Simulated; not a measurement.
`C=NB(F)F` + `N[SiH3]` → `FB(F)N[SiH3]` + `C=N` at 700 K and 1 bar (ligand exchange at a B–N bond).

Computed with an electronic-structure code on PBE0-D4/def2-TZVP structures; ΔE is electronic, products minus reactants. CCSD(T)/CBS adds triple-zeta CCSD(T) − MP2 to the extrapolated MP2 energy (def2 sets, frozen cores). This one scheme is used for every species. Each species was taken in one conformer, which may not be the lowest.

```json
{"species": "`C=NB(F)F`", "CCSD(T)/CBS energy (Eh)": "-318.45710", "H − E (kJ/mol)": "161.8", "S (J/(mol·K))": "384.8"}
{"species": "`N[SiH3]`", "CCSD(T)/CBS energy (Eh)": "-346.80422", "H − E (kJ/mol)": "180.7", "S (J/(mol·K))": "336.3"}
{"species": "`FB(F)N[SiH3]`", "CCSD(T)/CBS energy (Eh)": "-570.75785", "H − E (kJ/mol)": "208.0", "S (J/(mol·K))": "446.8"}
{"species": "`C=N`", "CCSD(T)/CBS energy (Eh)": "-94.52360", "H − E (kJ/mol)": "135.6", "S (J/(mol·K))": "268.6"}
```

H − E and S are ideal-gas, rigid-rotor, harmonic terms from PBE0-D4/def2-TZVP, for one conformer and one mirror image of each species. 1 Eh = 2625.50 kJ/mol, R = 8.31446 J/(mol·K).

Question: By hand: ΔE, ΔH, ΔS and ΔG.

Answer: ΔE = (-570.75785) + (-94.52360) − (-318.45710) − (-346.80422) = -0.02013 Eh = -52.9 kJ/mol. Δ(H − E) = 208.0 + 135.6 − 161.8 − 180.7 = 1.1, so ΔH = -51.8 kJ/mol. ΔS = 446.8 + 268.6 − 384.8 − 336.3 = -5.7 J/(mol·K). ΔG = -51.8 − 700 × (-5.7)/1000 = -47.8 kJ/mol.

Question: By hand: the equilibrium constant, and the temperature at which ΔG would vanish if ΔH and ΔS stayed fixed.

Answer: log₁₀ K = −ΔG/(RT ln 10) = 3.6. ΔG = 0 at ΔH/ΔS = 9088 K, far beyond where these terms or the molecules hold.

The number of gas molecules stays the same, so ΔS is small and ΔH decides. A doubt of 5 kJ/mol in ΔE shifts log₁₀ K by 0.4 here. Other conformers and mirror images would add mixing entropy, several J/(mol·K) or more a flexible species. Modes under 60 cm⁻¹, often nearly free rotors, make the harmonic entropy too high. These are equilibria of isolated gas molecules and say nothing of rates. Largest T1 diagnostic: 0.013 (customary marks: 0.02 for closed shells, 0.045 for open ones).

Wall times of runs on species here (5 to 9 atoms): PBE0-D4/def2-TZVP relaxation (4 runs), 4 to 33 s each; PBE0-D4/def2-TZVP vibrational analysis (4 runs), 11 s to 2.1 min each. They ran on 2 to 4 threads of Arm Neoverse V2 (where recorded). Some hosts were shared, and the program was a development build.
